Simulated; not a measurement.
Computed with PBE0-D3(BJ)/def2-TZVP. In this run the bonds changed from the drawn structure B[Si][SiH3]. No frequencies were computed at this level; a stability line speaks of the orbitals, not of the geometry.

Input:
```yaml
crystal:
  periodic: [false, false, false]
  atoms:
    - { symbol: B, position_ang: [-2.197412, 0.695802, 0.343762] }
    - { symbol: Si, position_ang: [-0.473792, 0.214646, -0.118864] }
    - { symbol: Si, position_ang: [1.646861, -0.548829, -0.435764] }
    - { symbol: H, position_ang: [-2.389358, 1.672346, 0.970324] }
    - { symbol: H, position_ang: [-3.112143, 0.102756, -0.098151] }
    - { symbol: H, position_ang: [2.207926, -1.516832, 0.533601] }
    - { symbol: H, position_ang: [2.579012, 0.596337, -0.430138] }
    - { symbol: H, position_ang: [1.738901, -1.216226, -1.749953] }
basis:
  gaussian: { orbitals: def2-tzvp }
hamiltonian:
  xc: pbe0
  dispersion: d3bj
relax:
  max_steps: 150
```

Output:

```
[...]
relax step  25: F+E_penalty+E_count = -16503.66131210 eV  Δ(F+E_penalty+E_count) = -4.424e-2 eV  max|allowed force component| = 2.456e-1 eV/Å  Δτ_max = 0.0982 Å  (29 SCF iters, accepted)
these checks for a lower state are left out or cut short: starts, cluster_reference, orbital_swaps, neighbouring_geometries, increment
925 factors; their error is unknown
mean field evaluation 192: about -16503.3813 eV, gradient 5.5e0 eV
mean field -16503.55373592 eV, -606.4944132844 hartree, gradient 2.2e-5 eV, S^2 0.000000; 0 other end points of the search recorded, 0 dependent functions left out
reference -16503.55376858 eV, -606.4944144848 hartree; 19, 19 occupied and 116, 116 virtual orbitals, 925 factors
relax step  26: F+E_penalty+E_count = -16503.72362560 eV  Δ(F+E_penalty+E_count) = -6.231e-2 eV  max|allowed force component| = 4.522e-1 eV/Å  Δτ_max = 0.1308 Å  (29 SCF iters, accepted)
these checks for a lower state are left out or cut short: starts, cluster_reference, orbital_swaps, neighbouring_geometries, increment
925 factors; their error is unknown
mean field -16503.65064735 eV, -606.4979747140 hartree, gradient 2.1e-5 eV, S^2 0.000000; 0 other end points of the search recorded, 0 dependent functions left out
reference -16503.65068000 eV, -606.4979759137 hartree; 19, 19 occupied and 116, 116 virtual orbitals, 925 factors
relax step  27: F+E_penalty+E_count = -16503.81871189 eV  Δ(F+E_penalty+E_count) = -9.509e-2 eV  max|allowed force component| = 2.561e-1 eV/Å  Δτ_max = 0.1960 Å  (34 SCF iters, accepted)
these checks for a lower state are left out or cut short: starts, cluster_reference, orbital_swaps, neighbouring_geometries, increment
925 factors; their error is unknown
mean field -16503.67263367 eV, -606.4987826964 hartree, gradient 2.7e-5 eV, S^2 0.000000; 0 other end points of the search recorded, 0 dependent functions left out
reference -16503.67266595 eV, -606.4987838825 hartree; 19, 19 occupied and 116, 116 virtual orbitals, 925 factors
relax step  28: F+E_penalty+E_count = -16503.84066330 eV  Δ(F+E_penalty+E_count) = -2.195e-2 eV  max|allowed force component| = 2.412e-1 eV/Å  Δτ_max = 0.1081 Å  (29 SCF iters, accepted)
these checks for a lower state are left out or cut short: starts, cluster_reference, orbital_swaps, neighbouring_geometries, increment
925 factors; their error is unknown
mean field -16503.66410204 eV, -606.4984691645 hartree, gradient 1.9e-5 eV, S^2 0.000000; 0 other end points of the search recorded, 0 dependent functions left out
reference -16503.66413428 eV, -606.4984703495 hartree; 19, 19 occupied and 116, 116 virtual orbitals, 925 factors
relax step  29: F+E_penalty+E_count = -16503.83242442 eV  Δ(F+E_penalty+E_count) = +8.239e-3 eV  max|allowed force component| = 3.956e-1 eV/Å  Δτ_max = 0.1665 Å  (29 SCF iters, rejected (line search))
these checks for a lower state are left out or cut short: starts, cluster_reference, orbital_swaps, neighbouring_geometries, increment
925 factors; their error is unknown
mean field evaluation 224: about -16503.6842 eV, gradient 9.8e-5 eV
mean field -16503.68423704 eV, -606.4992091124 hartree, gradient 2.7e-5 eV, S^2 0.000000; 0 other end points of the search recorded, 0 dependent functions left out
reference -16503.68426920 eV, -606.4992102940 hartree; 19, 19 occupied and 116, 116 virtual orbitals, 925 factors
relax step  30: F+E_penalty+E_count = -16503.85234244 eV  Δ(F+E_penalty+E_count) = -1.168e-2 eV  max|allowed force component| = 9.886e-2 eV/Å  Δτ_max = 0.0824 Å  (29 SCF iters, accepted)
these checks for a lower state are left out or cut short: starts, cluster_reference, orbital_swaps, neighbouring_geometries, increment
925 factors; their error is unknown
mean field -16503.67765127 eV, -606.4989670896 hartree, gradient 1.3e-5 eV, S^2 0.000000; 0 other end points of the search recorded, 0 dependent functions left out
reference -16503.67768347 eV, -606.4989682732 hartree; 19, 19 occupied and 116, 116 virtual orbitals, 925 factors
relax step  31: F+E_penalty+E_count = -16503.84617451 eV  Δ(F+E_penalty+E_count) = +6.168e-3 eV  max|allowed force component| = 2.774e-1 eV/Å  Δτ_max = 0.0993 Å  (29 SCF iters, rejected (line search))
these checks for a lower state are left out or cut short: starts, cluster_reference, orbital_swaps, neighbouring_geometries, increment
925 factors; their error is unknown
mean field -16503.68895943 eV, -606.4993826568 hartree, gradient 2.1e-5 eV, S^2 0.000000; 0 other end points of the search recorded, 0 dependent functions left out
reference -16503.68899158 eV, -606.4993838384 hartree; 19, 19 occupied and 116, 116 virtual orbitals, 925 factors
relax step  32: F+E_penalty+E_count = -16503.85696163 eV  Δ(F+E_penalty+E_count) = -4.619e-3 eV  max|allowed force component| = 4.027e-2 eV/Å  Δτ_max = 0.0485 Å  (29 SCF iters, accepted)
these checks for a lower state are left out or cut short: starts, cluster_reference, orbital_swaps, neighbouring_geometries, increment
925 factors; their error is unknown
mean field -16503.69121403 eV, -606.4994655119 hartree, gradient 2.0e-5 eV, S^2 0.000000; 0 other end points of the search recorded, 0 dependent functions left out
reference -16503.69124625 eV, -606.4994666960 hartree; 19, 19 occupied and 116, 116 virtual orbitals, 925 factors
relax step  33: F+E_penalty+E_count = -16503.85915744 eV  Δ(F+E_penalty+E_count) = -2.196e-3 eV  max|allowed force component| = 4.300e-2 eV/Å  Δτ_max = 0.0488 Å  (29 SCF iters, accepted)
these checks for a lower state are left out or cut short: starts, cluster_reference, orbital_swaps, neighbouring_geometries, increment
925 factors; their error is unknown
mean field -16503.69277774 eV, -606.4995229772 hartree, gradient 2.2e-5 eV, S^2 0.000000; 0 other end points of the search recorded, 0 dependent functions left out
reference -16503.69281006 eV, -606.4995241650 hartree; 19, 19 occupied and 116, 116 virtual orbitals, 925 factors
relax step  34: F+E_penalty+E_count = -16503.86058691 eV  Δ(F+E_penalty+E_count) = -1.429e-3 eV  max|allowed force component| = 8.775e-2 eV/Å  Δτ_max = 0.0749 Å  (29 SCF iters, accepted)
these checks for a lower state are left out or cut short: starts, cluster_reference, orbital_swaps, neighbouring_geometries, increment
925 factors; their error is unknown
mean field evaluation 256: about -16503.6206 eV, gradient 1.7e0 eV
mean field -16503.69419744 eV, -606.4995751503 hartree, gradient 1.9e-5 eV, S^2 0.000000; 0 other end points of the search recorded, 0 dependent functions left out
reference -16503.69422979 eV, -606.4995763391 hartree; 19, 19 occupied and 116, 116 virtual orbitals, 925 factors
relax step  35: F+E_penalty+E_count = -16503.86194850 eV  Δ(F+E_penalty+E_count) = -1.362e-3 eV  max|allowed force component| = 6.572e-2 eV/Å  Δτ_max = 0.0385 Å  (30 SCF iters, accepted)
these checks for a lower state are left out or cut short: starts, cluster_reference, orbital_swaps, neighbouring_geometries, increment
925 factors; their error is unknown
mean field -16503.69471745 eV, -606.4995942603 hartree, gradient 1.9e-5 eV, S^2 0.000000; 0 other end points of the search recorded, 0 dependent functions left out
reference -16503.69474980 eV, -606.4995954490 hartree; 19, 19 occupied and 116, 116 virtual orbitals, 925 factors
relax step  36: F+E_penalty+E_count = -16503.86241821 eV  Δ(F+E_penalty+E_count) = -4.697e-4 eV  max|allowed force component| = 4.113e-2 eV/Å  Δτ_max = 0.0323 Å  (30 SCF iters, accepted)
these checks for a lower state are left out or cut short: starts, cluster_reference, orbital_swaps, neighbouring_geometries, increment
925 factors; their error is unknown
mean field -16503.69510672 eV, -606.4996085655 hartree, gradient 1.9e-5 eV, S^2 0.000000; 0 other end points of the search recorded, 0 dependent functions left out
reference -16503.69513906 eV, -606.4996097540 hartree; 19, 19 occupied and 116, 116 virtual orbitals, 925 factors
relax step  37: F+E_penalty+E_count = -16503.86274794 eV  Δ(F+E_penalty+E_count) = -3.297e-4 eV  max|allowed force component| = 4.025e-2 eV/Å  Δτ_max = 0.0299 Å  (29 SCF iters, accepted)
these checks for a lower state are left out or cut short: starts, cluster_reference, orbital_swaps, neighbouring_geometries, increment
925 factors; their error is unknown
mean field -16503.69556553 eV, -606.4996254266 hartree, gradient 2.1e-5 eV, S^2 0.000000; 0 other end points of the search recorded, 0 dependent functions left out
reference -16503.69559783 eV, -606.4996266137 hartree; 19, 19 occupied and 116, 116 virtual orbitals, 925 factors
relax step  38: F+E_penalty+E_count = -16503.86310398 eV  Δ(F+E_penalty+E_count) = -3.560e-4 eV  max|allowed force component| = 3.935e-2 eV/Å  Δτ_max = 0.0503 Å  (28 SCF iters, accepted)
these checks for a lower state are left out or cut short: starts, cluster_reference, orbital_swaps, neighbouring_geometries, increment
925 factors; their error is unknown
mean field evaluation 288: about -16503.6957 eV, gradient 7.1e-4 eV
mean field -16503.69574977 eV, -606.4996321974 hartree, gradient 2.2e-5 eV, S^2 0.000000; 0 other end points of the search recorded, 0 dependent functions left out
reference -16503.69578203 eV, -606.4996333828 hartree; 19, 19 occupied and 116, 116 virtual orbitals, 925 factors
relax step  39: F+E_penalty+E_count = -16503.86310344 eV  Δ(F+E_penalty+E_count) = +5.369e-7 eV  max|allowed force component| = 4.930e-2 eV/Å  Δτ_max = 0.0569 Å  (28 SCF iters, rejected (line search))
these checks for a lower state are left out or cut short: starts, cluster_reference, orbital_swaps, neighbouring_geometries, increment
925 factors; their error is unknown
mean field -16503.69589751 eV, -606.4996376266 hartree, gradient 2.0e-5 eV, S^2 0.000000; 0 other end points of the search recorded, 0 dependent functions left out
reference -16503.69592978 eV, -606.4996388125 hartree; 19, 19 occupied and 116, 116 virtual orbitals, 925 factors
relax step  40: F+E_penalty+E_count = -16503.86338936 eV  Δ(F+E_penalty+E_count) = -2.854e-4 eV  max|allowed force component| = 3.664e-2 eV/Å  Δτ_max = 0.0283 Å  (29 SCF iters, accepted)
these checks for a lower state are left out or cut short: starts, cluster_reference, orbital_swaps, neighbouring_geometries, increment
925 factors; their error is unknown
mean field -16503.69612153 eV, -606.4996458592 hartree, gradient 2.1e-5 eV, S^2 0.000000; 0 other end points of the search recorded, 0 dependent functions left out
reference -16503.69615376 eV, -606.4996470435 hartree; 19, 19 occupied and 116, 116 virtual orbitals, 925 factors
relax step  41: F+E_penalty+E_count = -16503.86346239 eV  Δ(F+E_penalty+E_count) = -7.303e-5 eV  max|allowed force component| = 4.341e-2 eV/Å  Δτ_max = 0.0446 Å  (28 SCF iters, accepted)
these checks for a lower state are left out or cut short: starts, cluster_reference, orbital_swaps, neighbouring_geometries, increment
925 factors; their error is unknown
mean field -16503.69621480 eV, -606.4996492869 hartree, gradient 2.0e-5 eV, S^2 0.000000; 0 other end points of the search recorded, 0 dependent functions left out
reference -16503.69624703 eV, -606.4996504711 hartree; 19, 19 occupied and 116, 116 virtual orbitals, 925 factors
relax step  42: F+E_penalty+E_count = -16503.86358828 eV  Δ(F+E_penalty+E_count) = -1.259e-4 eV  max|allowed force component| = 1.650e-2 eV/Å  Δτ_max = 0.0078 Å  (31 SCF iters, accepted)
these checks for a lower state are left out or cut short: starts, cluster_reference, orbital_swaps, neighbouring_geometries, increment
925 factors; their error is unknown
mean field -16503.69626745 eV, -606.4996512216 hartree, gradient 2.0e-5 eV, S^2 0.000000; 0 other end points of the search recorded, 0 dependent functions left out
reference -16503.69629966 eV, -606.4996524053 hartree; 19, 19 occupied and 116, 116 virtual orbitals, 925 factors
relax step  43: F+E_penalty+E_count = -16503.86362171 eV  Δ(F+E_penalty+E_count) = -3.343e-5 eV  max|allowed force component| = 1.060e-2 eV/Å  Δτ_max = 0.0083 Å  (31 SCF iters, accepted)
these checks for a lower state are left out or cut short: starts, cluster_reference, orbital_swaps, neighbouring_geometries, increment
925 factors; their error is unknown
mean field evaluation 320: about -16503.6306 eV, gradient 1.9e-3 eV
mean field -16503.69631798 eV, -606.4996530786 hartree, gradient 2.0e-5 eV, S^2 0.000000; 0 other end points of the search recorded, 0 dependent functions left out
reference -16503.69635017 eV, -606.4996542615 hartree; 19, 19 occupied and 116, 116 virtual orbitals, 925 factors
relax step  44: F+E_penalty+E_count = -16503.86364557 eV  Δ(F+E_penalty+E_count) = -2.386e-5 eV  max|allowed force component| = 3.104e-3 eV/Å  Δτ_max = 0.0134 Å  (31 SCF iters, accepted)
925 factors; their error is unknown
mean field -16503.69631798 eV, -606.4996530786 hartree, gradient 2.4e-5 eV, S^2 0.000000; 1 other end points of the search recorded, 0 dependent functions left out
reference -16503.69635017 eV, -606.4996542615 hartree; 19, 19 occupied and 116, 116 virtual orbitals, 925 factors
Total energy: -16503.86367776 eV, -606.5058034371 hartree
Atom 0 at    -1.084536     0.459027     0.277222 Å, force    -0.001769    -0.002271    -0.001147 eV/Å
Atom 1 at    -0.687440     1.361335    -1.260981 Å, force    -0.000623     0.000730    -0.000669 eV/Å
Atom 2 at     0.882295    -0.329616    -0.173544 Å, force     0.003068     0.003104     0.001810 eV/Å
Atom 3 at    -1.476970    -0.016295     1.291493 Å, force     0.001380     0.000591    -0.000396 eV/Å
Atom 4 at    -1.752254     0.103586    -0.788693 Å, force     0.000955     0.000963     0.001184 eV/Å
Atom 5 at     1.226114    -0.471139     1.266431 Å, force    -0.000569    -0.000170    -0.002460 eV/Å
Atom 6 at     1.931742     0.550910    -0.764912 Å, force    -0.002442    -0.002855     0.001579 eV/Å
Atom 7 at     0.961045    -1.657808    -0.832199 Å, force    -0.000001    -0.000092     0.000099 eV/Å
Dipole moment:    -0.014798     0.005419    -0.033528 e Å
```

Cost: around 120 core-seconds (rough).
